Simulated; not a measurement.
Consider the cleavage of the Si–Al bond: `O=[CH][Al]([OH])[SiH3]` + `[NH2][Sc]([OH])[OH]` → `[NH2][Sc]([OH])[O][SiH3]` + `O=[CH][AlH][OH]`.

Computed with an electronic-structure code on PBE0-D4/def2-TZVP structures; ΔE is electronic, products minus reactants. CCSD(T)/CBS adds triple-zeta CCSD(T) − MP2 to the extrapolated MP2 energy (def2 sets, frozen cores). Functionals use def2-TZVPP. HSE06 is defined as in plane-wave codes. For Sc outer-core shells are correlated without core-valence functions, which leaves a few kJ/mol of doubt a bond. Scalar relativity is left out up to krypton. Each species was taken in one conformer, which may not be the lowest.

`O=[CH][Al]([OH])[SiH3]`:

Cartesian coordinates in Å:
```
O 2.076 0.870 1.105
C 1.001 0.746 1.653
Al -0.468 0.016 0.466
O -2.050 -0.225 1.023
Si 0.120 -0.515 -1.845
H 0.926 1.040 2.732
H -2.374 -0.048 1.904
H -1.046 -1.052 -2.600
H 0.609 0.701 -2.552
H 1.207 -1.533 -1.887
```

`[NH2][Sc]([OH])[OH]`:

Z-matrix (Å, degrees):
```
N
Sc 1 1.986
H 1 1.012 2 126.2
H 1 1.012 2 126.2 3 -180.0
O 2 1.875 1 116.3 3 0.0
O 2 1.875 1 116.3 3 180.0
H 5 0.952 2 169.0 1 179.9
H 6 0.952 2 169.1 1 -179.9
```

`[NH2][Sc]([OH])[O][SiH3]`:

```xyz
11

N    -0.005    0.995    2.324
Sc    0.780    0.083    0.751
O     2.575   -0.420    0.877
O    -0.360   -0.205   -0.750
Si   -1.268   -0.491   -2.065
H    -0.958    1.326    2.409
H     0.472    1.215    3.189
H     3.459   -0.750    0.748
H    -2.096   -1.716   -1.878
H    -0.414   -0.691   -3.271
H    -2.185    0.652   -2.335
```

`O=[CH][AlH][OH]`:

Cartesian coordinates in Å:
```
O -0.456 -2.335 -0.300
C 0.128 -1.434 0.261
Al -0.273 0.449 -0.332
O 0.575 1.671 0.477
H 0.853 -1.697 1.071
H -1.316 0.738 -1.482
H 0.490 2.607 0.305
```

CCSD(T)/CBS gives -106.4 kJ/mol.

Problem. Another level gave -102.7 kJ/mol. Which?
A. HSE06/def2-TZVPP
B. B97M-V/def2-TZVPP
C. ωB97X-V/def2-TZVPP
D. LDA (SPW92)/def2-TZVPP

Solution. C. ωB97X-V -102.7, B97M-V -113.9, LDA (SPW92) -79.3, HSE06 -88.7 kJ/mol.

Largest T1 diagnostic among the species: 0.016.

From PBE to PBE0 (25 % exact exchange), in def2-TZVPP and without D4, ΔE moves by −9.1 kJ/mol. Leaving LDA and LC-ωPBE aside and taking each functional with its dispersion term where it has one, the values, not all of them listed here, spread over 36.7 kJ/mol, from BHLYP-D4 to PBE-D4. In def2-TZVPP, CCSD(T) changes the Hartree–Fock value by +28.2 kJ/mol (the triples alone add +3.5 kJ/mol) and MP2 changes it by +20.5 kJ/mol.

CCSD(T)/CBS has its own doubt, a few kJ/mol and more with outer-core shells, so smaller differences from it don't rank the levels.

Wall-clock times of runs on species here (7 to 11 atoms): PBE0-D4/def2-TZVPP single point (4 runs), 2.2 to 3.1 s each on 2 to 4 threads, plus one NVIDIA H100 GPU for one of the runs; BHLYP-D4/def2-TZVPP single point (4 runs), 2.3 to 3.3 s each on 2 to 4 threads, plus one NVIDIA H100 GPU for one of the runs; B97M-V/def2-TZVPP single point (4 runs), 3.4 to 8.5 s each on 2 to 4 threads, plus one NVIDIA H100 GPU for one of the runs; PBE0-D4/def2-TZVP vibrational analysis (4 runs), 63 s to 2.1 min each on 2 to 4 threads, plus one NVIDIA H100 GPU for one of the runs. They ran on various AMD EPYC and Arm Neoverse processors. The hosts and some GPUs were shared, so the times are rough. The program was a development build.
